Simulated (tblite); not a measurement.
Task: Give a GFN2-xTB geometry of InChI=1S/C5H9FS3Si/c1-3(7)4-5(6)8-2-9-10-4/h4-5H,2,10H2,1H3/t4-,5-/m0/s1.

Result: 
```xyz
19
C5H9FS3Si angstrom
C     -2.4577    0.5614   -0.3378
C     -1.7689   -0.6836    0.0923
S     -2.5943   -1.9135    0.7726
C     -0.2955   -0.7750   -0.0341
Si     0.4631   -0.1660    1.6374
S      2.5848   -0.4322    1.4766
C      2.8713    0.2891   -0.1771
S      2.0273   -0.5307   -1.5537
C      0.3020   -0.0169   -1.2069
F      0.2783    1.3380   -0.9852
H     -2.0117    1.4319    0.1437
H     -3.5147    0.5108   -0.0901
H     -2.3573    0.7013   -1.4153
H     -0.0129   -1.8262   -0.1413
H      0.1394    1.2491    1.7967
H      0.0494   -1.0483    2.7074
H      3.9336    0.1801   -0.3788
H      2.5920    1.3398   -0.1708
H     -0.2380   -0.1999   -2.1430
```

Orientation and origin are arbitrary. Atoms count from 1 in this order. S8 (sulfide sulfur) is bent (angle 99.7°). Si5 (SiH2 silicon) is distorted tetrahedral (angles from 105.2° to 116.5°). The 6-membered ring C4–Si5–S6–C7–S8–C9 has internal angles of 99.7° to 115.9°; it is puckered, 0.32 Å rms from its mean plane, widest ring torsion 75°. The 4 C–S bonds span 1.630 Å (C2=S3, drawn double) to 1.833 Å (S8–C9, drawn single), a spread of 0.203 Å.

Bonds between heavy atoms (Å): C1–C2 1.486, C2=S3 1.630, C2–C4 1.482, C4–Si5 1.934, Si5–S6 2.144, S6–C7 1.827, C7–S8 1.811, S8–C9 1.833, C9–F10 1.373, C4–C9 1.519.

The geometry is computed with GFN2-xTB (gas phase).

Point group: C1 (no symmetry element, even within 0.4 Å). Its GFN2-xTB frequencies are all real (lowest 41 cm⁻¹). One conformer, not necessarily the lowest (C1–C2–C4–Si5 92°, C2–C4–Si5–S6 176°, C4–Si5–S6–C7 47°, Si5–S6–C7–S8 -61°, S6–C7–S8–C9 71°).

Wall-clock times with 19 atoms in the input: GFN2-xTB geometry optimisation, 1.9 s; GFN2-xTB harmonic vibrations run, 2.1 s. They ran on one thread of Arm Neoverse N1. The times give a sense of scale, and aren't a controlled comparison. The hosts were shared, so the times are rough.
